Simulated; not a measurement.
A relaxation, step by step

C$_{3}$H$_{10}$Si, singlet, PBE0-D4/def2-TZVP. Settings:

```yaml
hamiltonian: {xc: pbe0, dispersion: d4}
relax: {f_tol: 0.005, max_steps: 200}
```

Start, a step off a saddle point along its unstable mode:

Si1  (0.962, 0.906, 1.023)
C2  (0.047, -0.870, 0.842)
C3  (-0.747, -0.058, -0.117)
C4  (-0.562, -0.419, -1.577)
H5  (-0.362, 1.085, -0.125)
H6  (-0.114, 1.279, 1.968)
H7  (1.646, 0.587, -0.234)
H8  (2.072, 1.668, 1.665)
H9  (-0.418, -1.174, 1.772)
H10  (0.732, -1.608, 0.434)
H11  (-1.760, 0.121, 0.201)
H12  (0.500, -0.341, -1.828)
H13  (-1.123, 0.265, -2.203)
H14  (-0.874, -1.441, -1.822)
(Å)

```tsv
step	energy less the last (meV)	largest force component (eV/Å)
1	2551.1	1.317
2	1874.1	1.369
3	1307.3	1.332
4	828.4	0.655
5	485.8	0.445
6	268.4	0.273
7	128.5	0.202
8	81.7	0.617
9	59.0	0.579
10	19.4	0.159
11	7.9	0.117
12	5.6	0.121
13	3.0	0.061
14	1.6	0.009
15	0.5	0.040
16	0.2	0.028
17	0.0	0.015
18	0.0	0.004
19	0.0	0.002
```

Step 2, positions (Å) and forces (eV/Å):

```csv
atom,x,y,z,Fx,Fy,Fz
Si1,1.000,0.868,1.074,0.447,-0.814,0.765
C2,0.084,-0.858,0.861,1.153,0.777,0.627
C3,-0.744,-0.088,-0.119,-0.247,1.369,-0.836
C4,-0.569,-0.431,-1.582,-0.056,-0.326,0.136
H5,-0.394,1.046,-0.112,-0.877,-1.058,-0.297
H6,-0.133,1.456,1.888,0.205,0.398,-0.600
H7,1.629,0.769,-0.295,-0.329,0.649,0.031
H8,2.148,1.550,1.774,0.183,-0.590,0.360
H9,-0.432,-1.196,1.755,-0.042,-0.066,-0.088
H10,0.704,-1.634,0.418,-0.115,-0.025,0.005
H11,-1.772,0.066,0.199,-0.252,-0.301,-0.018
H12,0.492,-0.352,-1.837,-0.018,-0.015,-0.054
H13,-1.127,0.256,-2.217,-0.033,0.014,-0.051
H14,-0.886,-1.452,-1.806,-0.020,-0.013,0.020
```

Last step (19):

Si1  (1.321, 0.783, 1.017)
C2  (-0.024, -0.524, 0.890)
C3  (-1.095, -0.267, -0.170)
C4  (-0.555, -0.255, -1.590)
H5  (-1.591, 0.688, 0.039)
H6  (0.709, 2.138, 1.123)
H7  (2.229, 0.782, -0.162)
H8  (2.149, 0.543, 2.230)
H9  (-0.489, -0.596, 1.880)
H10  (0.457, -1.493, 0.713)
H11  (-1.872, -1.034, -0.087)
H12  (0.170, 0.549, -1.741)
H13  (-1.358, -0.116, -2.317)
H14  (-0.051, -1.197, -1.826)
(Å)

The run took about 70 s on 4 CPU threads of an Intel Xeon Platinum 8259CL (shared host).
